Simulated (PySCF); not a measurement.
## Effect of structural changes

Theory: PySCF 2.14.0, TDA B3LYP/def2-SVPD excited states, vertical, gas phase. Geometry: GFN2-xTB.

Each molecule in one low-energy conformer. The parent is [C-]#[N+]C=C.

Scalar relativity is left out, which matters for the atoms heavier than Zn.

Q: How does the vertical S1–T1 gap change along this series?
- [C-]#[N+]C=C (base)
- [C-]#[N+]/C=C/F (H replaced by F)
- [C-]#[N+]/C=C/Br (H replaced by Br)
- [C-]#[N+]/C=C/SC (H replaced by SCH3)
- [C-]#[N+]/C=C/C=C (H replaced by vinyl)

A: 
```
         molecule  S1 (eV)      S1 from  f(S1)  T1 (eV)    T1 from  S1 − T1 (eV)  S0–T1 spin-orbit coupling (cm⁻¹)  S1–T1 spin-orbit coupling (cm⁻¹)
     [C-]#[N+]C=C     6.21  HOMO−1→LUMO  0.026     3.84  HOMO→LUMO          2.38                              0.06                              0.62
  [C-]#[N+]/C=C/F     6.35  HOMO−1→LUMO  0.024     3.75  HOMO→LUMO          2.60                              0.03                              2.50
 [C-]#[N+]/C=C/Br     5.44  HOMO→LUMO+1  0.000     3.47  HOMO→LUMO          1.97                              1.44                            149.19
 [C-]#[N+]/C=C/SC     5.27  HOMO→LUMO+1  0.012     3.24  HOMO→LUMO          2.03                              0.93                             22.20
[C-]#[N+]/C=C/C=C     5.55    HOMO→LUMO  1.240     2.82  HOMO→LUMO          2.74                              0.02                              0.01
```
The vertical S1–T1 gap is lowest for [C-]#[N+]/C=C/Br and highest for [C-]#[N+]/C=C/C=C.

Time and hardware: 5 timed runs behind this (inputs of 7 to 11 atoms) took 7.3 to 25 s of wall time each (median 14 s), on one thread of various Arm Neoverse processors. The hosts were shared, so the times are rough.
